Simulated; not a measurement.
Reaction: AlH3 (SMILES [AlH3]) → AlH3+ (parent SMILES [AlH3], doublet) + e-
Each species at its own B3LYP-D3(BJ)/def2-TZVP minimum.

Quantity: adiabatic ionisation energy (0 K, harmonic B3LYP-D3(BJ) zero-point energies), in eV. Radicals and triplets start from unrestricted determinants; spin-orbit coupling is neglected. CBS(X,Y): correlation extrapolated as X^-3, Hartree-Fock from the larger set (Q,5: extrapolated as (X+1)exp(-9√X)). A bracket is a step between two methods taken in the basis named. The functionals are non-relativistic, so their misses hold any scalar relativity. Double hybrids freeze cores in their MP2 part. 'core' is core correlation in cc-pwCVTZ (1s frozen past Ne), 'X2C' scalar relativity in cc-pVTZ-DK, both at CCSD(T). Full CI freezes restricted core orbitals, also for open shells; the composite that ends in it estimates full CI at the basis-set limit. The UHF reference of H3Al+ (parent SMILES [AlH3], doublet) is spin-contaminated (<S^2> up to 0.04 over the pure value in the sets run). The spin of H3Al+ (parent SMILES [AlH3], doublet) was assumed, and the state is the lowest solution found for it.

CCSD(T)/CBS(cc-pV(Q+d)Z,cc-pV(5+d)Z) + [CCSDT(Q) - CCSD(T)]/cc-pV(Q+d)Z + [FCI - CCSDT(Q)]/cc-pV(D+d)Z + core + X2C gives 10.48 eV.

Q: How far off this value is PBE/def2-TZVPD, in which direction, and which of these levels come nearer: B3LYP/def2-TZVPD, PBE0/def2-TZVPD, B2PLYP/def2-TZVPD, CCSD(T)/CBS(cc-pV(Q+d)Z,cc-pV(5+d)Z) + core + X2C?

A: PBE gives 10.11 eV, 0.37 eV below it. Differences of the others: B3LYP/def2-TZVPD -0.12; PBE0/def2-TZVPD -0.25; B2PLYP/def2-TZVPD -0.18; CCSD(T)/CBS(cc-pV(Q+d)Z,cc-pV(5+d)Z) + core + X2C 0.00 eV. Nearer than PBE: B3LYP/def2-TZVPD, PBE0/def2-TZVPD, B2PLYP/def2-TZVPD, CCSD(T)/CBS(cc-pV(Q+d)Z,cc-pV(5+d)Z) + core + X2C.
